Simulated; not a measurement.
A set of 12 reactions (group exchange), with CCSD(T)/CBS values in kJ/mol:

```tsv
reaction	ΔE
`CC[SiH2][SbH2]` + `CCCF` → `CC[SiH2]F` + `CC[CH2][SbH2]`	-155.1
`CO[SiH](O)[SiH](O)O` + `CC=O` → `CO[SiH](C)O` + `O=C[SiH](O)O`	-34.1
`N=[CH][AlH2]` + `CO[SiH3]` → `CO[SiH2][AlH2]` + `C=N`	-4.9
`[CH3][Al]([F])[BH]O` + SiH₄ → `[CH3][Al]([SiH3])[BH]O` + H–F	191.6
`F[SiH2][SiH2]F` + `COBF` → `COB(F)[SiH2]F` + `F[SiH3]`	11.0
`N#[C][GaH2]` + `C[S][ZnH]` → `[ZnH][S][GaH2]` + `CC#N`	-125.3
`C[Si](C)(C)Cl` + `C#C` → `C#C[Si](C)(C)Cl` + CH₄	-42.4
`[CH3][GaH][CH2]F` + `[SnH4]` → `F[CH2][GaH][SnH3]` + CH₄	-73.8
`O[SiH2]S[SiH](O)O` + `[CH3][ZnH]` → `O[SiH2][CH2][ZnH]` + `O[SiH](O)S`	56.3
`[CH3][Al]([F])[BH]O` + CH₄ → `C[BH][Al]([CH3])[F]` + H₂O	136.6
`CCCCSC` + `CCF` → `CCC(C)F` + `CCSC`	-17.9
`B[Si](C)(F)S` + CH₄ → `C[Si](C)(F)S` + BH₃	-11.2
```

Gas-phase electronic energies from the program, PBE0-D4/def2-TZVP geometries. CCSD(T)/CBS adds triple-zeta CCSD(T) − MP2 to the extrapolated MP2 energy (def2 sets, frozen cores). This one scheme is used for every species. DFT in def2-TZVPP. B3LYP here is the variant with VWN-RPA as its local correlation; programs differ in this. def2 core potentials past Kr. For Ga, Sb, Sn outer-core shells are correlated without core-valence functions, which leaves a few kJ/mol of doubt a bond. Scalar relativity is left out up to krypton. One conformer a species, not always the lowest. Close contacts that the SMILES don't draw, and that count in the energies: S···B 2.10 Å in `B[Si](C)(F)S`.

Question: Give the mean, mean absolute and largest difference (level minus CCSD(T)/CBS, kJ/mol) for: PBE-D4, B3LYP-D4, B2PLYP, PBE, r2SCAN, PBE0, MP2/def2-TZVPP, SCS-MP2/def2-TZVPP, CCSD/def2-TZVPP, CCSD(T)/def2-TZVPP, HF/def2-QZVPP, MP2/def2-QZVPP, SCS-MP2/def2-QZVPP, HF/CBS(def2). (Estimate.)

Answer: The calculation gave: 
```json
{"level": "PBE-D4", "mean": "4.4", "mean absolute": "11.7", "largest": "42.0"}
{"level": "B3LYP-D4", "mean": "3.2", "mean absolute": "4.5", "largest": "11.8"}
{"level": "B2PLYP", "mean": "2.7", "mean absolute": "3.5", "largest": "15.1"}
{"level": "PBE", "mean": "4.8", "mean absolute": "10.9", "largest": "42.5"}
{"level": "r2SCAN", "mean": "2.5", "mean absolute": "5.9", "largest": "22.3"}
{"level": "PBE0", "mean": "2.8", "mean absolute": "8.0", "largest": "25.2"}
{"level": "MP2/def2-TZVPP", "mean": "0.9", "mean absolute": "4.5", "largest": "-9.4"}
{"level": "SCS-MP2/def2-TZVPP", "mean": "1.3", "mean absolute": "5.9", "largest": "14.7"}
{"level": "CCSD/def2-TZVPP", "mean": "0.4", "mean absolute": "3.0", "largest": "-8.8"}
{"level": "CCSD(T)/def2-TZVPP", "mean": "0.9", "mean absolute": "2.1", "largest": "6.5"}
{"level": "HF/def2-QZVPP", "mean": "-0.5", "mean absolute": "11.5", "largest": "-59.1"}
{"level": "MP2/def2-QZVPP", "mean": "0.5", "mean absolute": "4.0", "largest": "-11.2"}
{"level": "SCS-MP2/def2-QZVPP", "mean": "0.9", "mean absolute": "5.4", "largest": "15.3"}
{"level": "HF/CBS(def2)", "mean": "-0.5", "mean absolute": "11.6", "largest": "-59.2"}
```

The largest T1 diagnostic in the set is 0.015, for `[ZnH][S][GaH2]` (customary mark 0.02).

CCSD(T)/CBS is a level of theory with its own doubt, and the functionals carry their triple-zeta basis error, so these figures describe this set and don't rank the functionals.

Wall times of runs on species here (2 to 18 atoms): PBE-D4/def2-TZVPP single point (44 runs), 0.2 to 15 s each on 2 to 4 threads, plus one NVIDIA H100 GPU for 5 of the runs; PBE0-D4/def2-TZVPP single point (44 runs), 0.15 to 13 s each on 2 to 4 threads, plus one NVIDIA H100 GPU for 5 of the runs; CCSD(T)/def2-QZVPP single point (13 runs), 0.75 to 86 s each on 2 to 4 threads, plus one NVIDIA H100 GPU for 3 of the runs; PBE0-D4/def2-TZVP relaxation (44 runs), 0.76 s to 4.9 min each on 2 to 4 threads, plus one NVIDIA H100 GPU for 6 of the runs; MP2/def2-QZVPP single point (26 runs), 3.7 to 54 s each on 2 to 4 threads, plus one NVIDIA H100 GPU for 5 of the runs; PBE0-D4/def2-TZVP vibrational analysis (32 runs), 0.8 s to 5.2 min each on 2 to 4 threads, plus one NVIDIA H100 GPU for one of the runs. They ran on various AMD EPYC, Arm Neoverse and Intel Xeon processors (where recorded). Some hosts and some GPUs were shared with other jobs. The program was a development build.
